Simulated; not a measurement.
Problem. Isoelectronic series with 34 electrons, all held in the configuration [Ar] 3d10 4s2 4p4, which need not be the ground one along the series. Method: scalar-relativistic Kohn-Sham, PBE, spin-polarised, spherical densities, finite nucleus; open shells are filled with parallel spins first (spin-orbit coupling, left out, can overturn this in heavy ions); Fermi nuclear charge, rms radius of each element as measured or else 0.836 A^(1/3) + 0.57 fm; computed with a radial shooting solver on a logarithmic mesh with Libxc functionals. Total energies (hartree) and mean radii <r> (bohr):

| ion | E (hartree) | 4p down | 4p up |
|---|---|---|---|
| Se | -2429.97348 | 2.344 | 2.277 |
| Mo8+ | -4030.87083 | 1.107 | 1.104 |
| Sn16+ | -6080.08474 | 0.7722 | 0.7712 |
| Ce24+ | -8595.5387 | 0.5973 | 0.5969 |
| Dy32+ | -11602.0794 | 0.4874 | 0.4871 |
| W40+ | -15132.5360 | 0.4111 | 0.4110 |
| Pb48+ | -19229.8907 | 0.3548 | 0.3547 |
| Th56+ | -23950.7872 | 0.3113 | 0.3112 |
| Cf64+ | -29373.9745 | 0.2766 | 0.2765 |
| Fl80+ | -42806.4474 | 0.2244 | 0.2243 |

Estimate the row of Sg72+.

Solution. E (hartree) -35607.0822; 4p down 0.2482; 4p up 0.2481.

Timing: 11 timed runs behind this needed 0.28 to 5.1 s of wall time each (median 0.39 s), on one thread of Intel Xeon Platinum 8259CL. The hosts were shared, so the times are rough.
